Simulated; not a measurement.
C₂H₆Be₂F₂⁺, that is (MeBe-mu-F)2 with one electron fewer. Total charge 1; doublet. Geometry r2SCAN-D4/def2-SVP, that of the neutral singlet; atoms count from 1.

Cartesian coordinates in Å:
```
Be -0.868 -0.735 -0.116
C -2.124 -1.841 -0.247
F -0.740 0.844 0.075
Be 0.853 0.756 0.081
C 2.122 1.844 0.246
F 0.726 -0.822 -0.115
H -3.097 -1.367 -0.463
H -2.259 -2.421 0.685
H -1.945 -2.590 -1.040
H 2.521 1.854 1.278
H 2.980 1.595 -0.403
H 1.831 2.884 0.018
```

Problem. Estimate the Mulliken populations from the PBE0/def2-TZVP orbitals of the program.

Solution. 
```
atom  charge (e)  spin (α − β)
 Be1        0.39          0.14
  C2       -0.30          0.32
  F3       -0.20          0.02
 Be4        0.39          0.14
  C5       -0.30          0.32
  F6       -0.21          0.02
  H7        0.20          0.01
  H8        0.20          0.00
  H9        0.20          0.01
 H10        0.20          0.00
 H11        0.21          0.01
 H12        0.20          0.01
```
Mulliken values and Mayer orders depend strongly on the basis.

Problem. Where does the spin sit?

Solution. Summed by element: Be 0.29, C 0.65, F 0.03, H 0.03, of 1 unpaired in all. Largest on single atoms: C5 0.32, C2 0.32, Be1 0.14.

Problem. And the Mayer bond orders between bonded heavy atoms (over 0.3)?

Solution. Be1–C2 0.77 (1.68 Å); Be1–F3 0.65 (1.60 Å); Be1–F6 0.65 (1.60 Å); F3–Be4 0.65 (1.60 Å); Be4–C5 0.77 (1.68 Å); Be4–F6 0.65 (1.60 Å).
